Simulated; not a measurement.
Geometry (Å), basis def2-TZVP:
```xyz
3

As    -0.02389    -0.04909    -0.02812
H     -0.00211     1.45251    -0.32092
H      0.79042     0.16734     1.24900
```

Output of a run of the program:

```
WARN dft: RAYON_NUM_THREADS=1 ignored (pool sized by the plan → 1); use --threads N
Functional definition: r2SCAN
integrals: 0.01 GiB planned
461 factors; their error is unknown
mean field: 0.16 GiB planned
mean field evaluation 1: about -60872.2276 eV, gradient 8.7e0 eV
mean field evaluation 2: about -60872.4439 eV, gradient 6.0e0 eV
mean field evaluation 4: about -60872.5737 eV, gradient 4.0e-1 eV
mean field evaluation 8: about -60872.5715 eV, gradient 7.9e-2 eV
mean field -60872.57156703 eV, -2237.0257441776 hartree, gradient 5.3e-5 eV, S^2 0.756505; 0 other end points of the search recorded, 0 dependent functions left out
the calculation of the forces begins
reference -60872.57157531 eV, -2237.0257444818 hartree; 18, 17 occupied and 42, 43 virtual orbitals, 461 factors
relax step   1: F+E_penalty+E_count = -60872.57156703 eV  Δ(F+E_penalty+E_count) = +0.000e0 eV  max|allowed force component| = 8.817e-2 eV/Å  Δτ_max = 0.0000 Å  (29 SCF iters, accepted)
these checks for a lower state are left out or cut short: starts, cluster_reference, orbital_swaps, neighbouring_geometries, increment
integrals: 0.01 GiB planned
461 factors; their error is unknown
mean field: 0.16 GiB planned
mean field evaluation 16: about -60872.5742 eV, gradient 2.6e-1 eV
mean field -60872.57202586 eV, -2237.0257610391 hartree, gradient 1.6e-5 eV, S^2 0.756490; 0 other end points of the search recorded, 0 dependent functions left out
the calculation of the forces begins
reference -60872.57203413 eV, -2237.0257613428 hartree; 18, 17 occupied and 42, 43 virtual orbitals, 461 factors
relax step   2: F+E_penalty+E_count = -60872.57202586 eV  Δ(F+E_penalty+E_count) = -4.588e-4 eV  max|allowed force component| = 3.446e-2 eV/Å  Δτ_max = 0.0107 Å  (32 SCF iters, accepted)
these checks for a lower state are left out or cut short: starts, cluster_reference, orbital_swaps, neighbouring_geometries, increment
integrals: 0.01 GiB planned
461 factors; their error is unknown
mean field: 0.16 GiB planned
mean field -60872.57215093 eV, -2237.0257656354 hartree, gradient 2.0e-5 eV, S^2 0.756486; 0 other end points of the search recorded, 0 dependent functions left out
the calculation of the forces begins
reference -60872.57215920 eV, -2237.0257659392 hartree; 18, 17 occupied and 42, 43 virtual orbitals, 461 factors
relax step   3: F+E_penalty+E_count = -60872.57215093 eV  Δ(F+E_penalty+E_count) = -1.251e-4 eV  max|allowed force component| = 5.658e-3 eV/Å  Δτ_max = 0.0036 Å  (25 SCF iters, accepted)
these checks for a lower state are left out or cut short: starts, cluster_reference, orbital_swaps, neighbouring_geometries, increment
integrals: 0.01 GiB planned
461 factors; their error is unknown
mean field: 0.16 GiB planned
mean field evaluation 32: about -60872.5722 eV, gradient 1.1e-2 eV
mean field -60872.57215236 eV, -2237.0257656877 hartree, gradient 2.0e-5 eV, S^2 0.756485; 0 other end points of the search recorded, 0 dependent functions left out
the calculation of the forces begins
reference -60872.57216062 eV, -2237.0257659915 hartree; 18, 17 occupied and 42, 43 virtual orbitals, 461 factors
relax step   4: F+E_penalty+E_count = -60872.57215236 eV  Δ(F+E_penalty+E_count) = -1.424e-6 eV  max|allowed force component| = 8.486e-5 eV/Å  Δτ_max = 0.0003 Å  (23 SCF iters, accepted)
integrals: 0.01 GiB planned
461 factors; their error is unknown
mean field: 0.16 GiB planned
mean field -60872.57215236 eV, -2237.0257656877 hartree, gradient 2.0e-5 eV, S^2 0.756485; 1 other end points of the search recorded, 0 dependent functions left out
the calculation of the forces begins
reference -60872.57216062 eV, -2237.0257659915 hartree; 18, 17 occupied and 42, 43 virtual orbitals, 461 factors
Total energy: -60872.57216062 eV, -2237.0257659915 hartree
Atom 0 at    -0.023804    -0.048913    -0.028024 Å, force     0.000041     0.000085     0.000049 eV/Å
Atom 1 at     0.000415     1.448254    -0.315879 Å, force     0.000003    -0.000081     0.000022 eV/Å
Atom 2 at     0.787808     0.171421     1.243862 Å, force    -0.000044    -0.000004    -0.000071 eV/Å
Dipole moment:     0.025911     0.053243     0.030505 e Å
```

Q: Write an input that produces this run.

A: This is not unique; one that fits is 
Input:
```yaml
crystal:
  periodic: [false, false, false]
  atoms:
    - {symbol: As, position_ang: [-0.02388811, -0.04908631, -0.02812370]}
    - {symbol: H, position_ang: [-0.00211194, 1.45250692, -0.32091890]}
    - {symbol: H, position_ang: [0.79041952, 0.16734137, 1.24900104]}
basis:
  gaussian:
    orbitals: def2-TZVP
hamiltonian:
  xc: {name: r2SCAN}
magnetization: {spin_polarized: true, initial_magnetization: 1}
relax: {f_tol: 0.003, max_steps: 100}
```
